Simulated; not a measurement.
`Cc1cc(-c2sc(-c3sc(N(C)C)cc3C)cc2C)sc1C#N` was relaxed with r2SCAN-D4 (def2-SVP) in these states: charge -1 doublet, neutral singlet. The geometries follow in no particular order.

Single mean-field runs in def2-SVP are fitted with def2-universal-jkfit.

A:

```xyz
41

C     1.7901   -5.8670   -2.7391
C     2.0757   -4.9478   -1.5894
C     1.4619   -3.7102   -1.3888
C     1.8570   -3.0190   -0.2162
C     1.3992   -1.7611    0.2316
S     0.1746   -0.9105   -0.7312
C     0.1312    0.4692    0.3781
C    -0.7117    1.5979    0.1905
S    -0.6963    2.8685    1.4312
C    -1.9214    3.8074    0.5869
N    -2.3027    5.0612    1.0792
C    -3.1555    5.8240    0.2029
C    -2.7029    5.1125    2.4721
C    -2.2887    3.1731   -0.5844
C    -1.6187    1.9396   -0.8285
C    -1.8900    1.0966   -2.0401
C     1.0380    0.2308    1.4268
C     1.7381   -0.9795    1.3666
C     2.7459   -1.3942    2.3975
S     3.0577   -3.9950    0.6520
C     2.9919   -5.2768   -0.5675
C     3.7804   -6.4233   -0.4639
N     4.4429   -7.3950   -0.3886
H     0.8841   -6.4715   -2.5548
H     1.6213   -5.3006   -3.6689
H     2.6213   -6.5694   -2.9045
H     0.7274   -3.2883   -2.0800
H    -4.1668    5.3729    0.0699
H    -2.6909    5.9059   -0.7918
H    -3.2886    6.8380    0.6133
H    -2.7521    6.1622    2.8059
H    -3.6941    4.6381    2.6555
H    -1.9630    4.5891    3.0949
H    -3.0368    3.5754   -1.2718
H    -2.3079    0.1085   -1.7789
H    -2.6120    1.6000   -2.7024
H    -0.9753    0.9007   -2.6259
H     1.1845    0.9539    2.2349
H     2.4665   -2.3396    2.8944
H     2.8402   -0.6197    3.1744
H     3.7454   -1.5569    1.9581
```

B:

```
atom   x (Å)   y (Å)   z (Å)
  C1  -2.251  -3.020   5.560
  C2  -1.856  -3.261   4.137
  C3  -1.438  -2.255   3.238
  C4  -1.115  -2.713   1.959
  C5  -0.655  -1.934   0.844
  S6  -0.424  -0.212   1.071
  C7   0.098   0.019  -0.580
  C8   0.483   1.296  -1.103
  S9   1.086   1.364  -2.758
 C10   1.317   3.093  -2.668
 N11   1.774   3.791  -3.752
 C12   2.113   5.185  -3.555
 C13   2.358   3.076  -4.865
 C14   0.964   3.574  -1.411
 C15   0.486   2.570  -0.530
 C16   0.046   2.872   0.870
 C17   0.084  -1.206  -1.247
 C18  -0.332  -2.307  -0.467
 C19  -0.413  -3.702  -1.007
 S20  -1.333  -4.445   1.870
 C21  -1.852  -4.520   3.535
 C22  -2.207  -5.750   4.122
 N23  -2.502  -6.768   4.616
 H24  -1.410  -2.597   6.134
 H25  -3.081  -2.298   5.619
 H26  -2.567  -3.951   6.051
 H27  -1.371  -1.200   3.513
 H28   2.987   5.322  -2.887
 H29   1.259   5.726  -3.117
 H30   2.339   5.641  -4.528
 H31   2.493   3.766  -5.709
 H32   3.338   2.620  -4.619
 H33   1.681   2.271  -5.195
 H34   1.047   4.621  -1.122
 H35   0.673   2.354   1.616
 H36   0.106   3.952   1.069
 H37  -0.994   2.551   1.050
 H38   0.370  -1.302  -2.298
 H39   0.259  -4.389  -0.466
 H40  -0.130  -3.720  -2.069
 H41  -1.432  -4.115  -0.920
```

Q: Judge from the bond lengths which geometry belongs to which state (an estimate).

A: A is the charge -1 doublet (C10–N11 1.400 Å, C4–S20 1.774 Å, S20–C21 1.770 Å); B is the neutral singlet (C10–N11 1.367 Å, C4–S20 1.748 Å, S20–C21 1.745 Å).

At r2SCAN-D4/def2-SVP the highest occupied level of the relaxed charge -1 doublet lies above zero (up to 0.59 eV). By energy differences its removal costs 0.94 eV (each at its own geometry, to the charge 0 singlet, at PBE0-D4/def2-TZVP).

Time and hardware: of two timed runs behind this (r2SCAN-D4/def2-SVP relaxation; inputs of 41 atoms), the shorter took 33 s of wall time and the longer 2.3 min, on one NVIDIA H100 GPU, with 2 threads of AMD EPYC 7R13. Launch command: `dft run in.yaml --threads 2 --pin off --events-out ev --progress --plain --max-ram 32768MiB --backend cuda --devices 0, --max-vram 18GiB`. The hosts and some GPUs were shared with other jobs. The program was a development build.
